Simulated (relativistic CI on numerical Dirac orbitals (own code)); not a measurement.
## Radial parameters of Og⁷³⁺

Computed by Dirac-Coulomb-Breit CI, separate exchange-only KLI orbitals for each configuration, model QED, unscaled Slater integrals (own radial code, finite nucleus).

Slater integrals F^k, G^k are unscaled and averaged over j, outside the closed core [Ar] 3d10; ζ comes from projecting the Hamiltonian with its Breit term on Σ l·s of the shell.

- 4s2 4p6 4d9: ζ(4d) = 632780 cm⁻¹; <r>(4d) = 0.2224, <r^2>(4d) = 0.05679 (bohr units).
- 4s2 4p6 4d8 4f: F^2(4d,4d) = 443810, F^4(4d,4d) = 301900, ζ(4d) = 632340, F^2(4d,4f) = 450530, F^4(4d,4f) = 291010, G^1(4d,4f) = 427000, G^3(4d,4f) = 304050, G^5(4d,4f) = 226360, ζ(4f) = 144900 cm⁻¹; <r>(4d) = 0.2225, <r^2>(4d) = 0.05685, <r>(4f) = 0.2031, <r^2>(4f) = 0.0465 (bohr units).
- 4s2 4p5 4d10: ζ(4p) = 6.5324e+06 cm⁻¹; <r>(4p) = 0.2168, <r^2>(4p) = 0.05394 (bohr units).

Problem. Give the Racah parameters of the d shell in 4s2 4p6 4d8 4f.

Solution. B = F²/49 − 5F⁴/441 = 5635 cm⁻¹ and C = 35F⁴/441 = 23960 cm⁻¹.

Averages of the first 10 configurations, taken without configuration mixing, which lowers the lowest level and can move excited configurations by several eV; other configurations of the list can lie among them:

```tsv
Configuration	Parity	States	Average energy above the lowest level (eV)
4s2 4p6 4d9	even	10	80.7
4s2 4p6 4d8 4f	odd	630	615.3
4s2 4p5 4d10	odd	6	995.3
4s2 4p5 4d9 4f	even	840	1525.3
4s 4p6 4d10	even	2	2060.8
4s2 4p6 4d8 5s	even	90	1532.4
4s2 4p6 4d7 4f 5s	odd	3360	2065.9
4s 4p6 4d9 4f	odd	280	2590.7
4s2 4p6 4d8 5p	odd	270	2002.3
4s2 4p6 4d8 5d	even	450	2410.9
```

The run behind this needed 2.8 s of wall time on one thread of Intel Xeon Platinum 8259CL (Skylake/Cascade Lake). The host was shared with other jobs.
